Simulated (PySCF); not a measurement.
Isomers of C7H17N, from PBE0-D3(BJ)/def2-SVP geometry optimisation, gas phase (PySCF). One conformer each, no zero-point energy, no frequencies.

Question: Which isomer lies lowest at this level?
A. `[CH3:1][N:2]([CH3:3])[CH2:4][C:5]([CH3:6])([CH3:7])[CH3:8]` with C1–N2–C4–C5 -114°: A = 3026, B = 1314, C = 1176 MHz, dipole 0.51 D
B. `[CH3:1][CH:2]([CH3:3])[CH:4]([NH2:5])[CH:6]([CH3:7])[CH3:8]` with C1–C2–C4–N5 65°, C2–C4–N5–H 59° and -60°, C2–C4–C6–C7 -48° (2,4-dimethylpentan-3-amine): A = 2791, B = 1369, C = 1145 MHz, dipole 1.27 D
C. `[CH3:1][CH2:2][C:3]([CH3:4])([CH3:5])[N:6]([CH3:7])[CH3:8]` with C1–C2–C3–C4 -177°, C2–C3–N6–C7 -60° (dimethyl-1,1-dimethylpropylamine): A = 2282, B = 1715, C = 1490 MHz, dipole 0.46 D
D. `[CH3:1][CH:2]([CH3:3])[CH2:4][CH2:5][N:6]([CH3:7])[CH3:8]` with C1–C2–C4–C5 -59°, C2–C4–C5–N6 -51°, C4–C5–N6–C7 166° (dimethylisoamylamine): A = 3387, B = 1093, C = 985.8 MHz, dipole 0.52 D

Answer: B. That is 2,4-dimethylpentan-3-amine, `C(C)(C)C(C(C)C)N`, 10.4 kcal/mol below the next.

```tsv
SMILES	mapped SMILES	E (Eh)	relative (kcal/mol)	relative (kJ/mol)	dipole (D)
CC(C)C(N)C(C)C	[CH3:1][CH:2]([CH3:3])[CH:4]([NH2:5])[CH:6]([CH3:7])[CH3:8]	-331.11765	0.0	0.0	1.27
CC(C)CCN(C)C	[CH3:1][CH:2]([CH3:3])[CH2:4][CH2:5][N:6]([CH3:7])[CH3:8]	-331.10107	10.4	43.5	0.52
CN(C)CC(C)(C)C	[CH3:1][N:2]([CH3:3])[CH2:4][C:5]([CH3:6])([CH3:7])[CH3:8]	-331.10054	10.7	44.9	0.51
CCC(C)(C)N(C)C	[CH3:1][CH2:2][C:3]([CH3:4])([CH3:5])[N:6]([CH3:7])[CH3:8]	-331.09818	12.2	51.1	0.46
```

As drawn, the lowest has an N–H bond, which the highest lacks.

Timing: 4 timed runs behind this (PBE0-D3(BJ)/def2-SVP geometry optimisation; inputs of 25 atoms) needed 77 s to 2.7 min of wall time each, on one thread of Arm Neoverse V2 or Intel Xeon Platinum 8488C (where recorded). Some hosts were shared with other jobs.
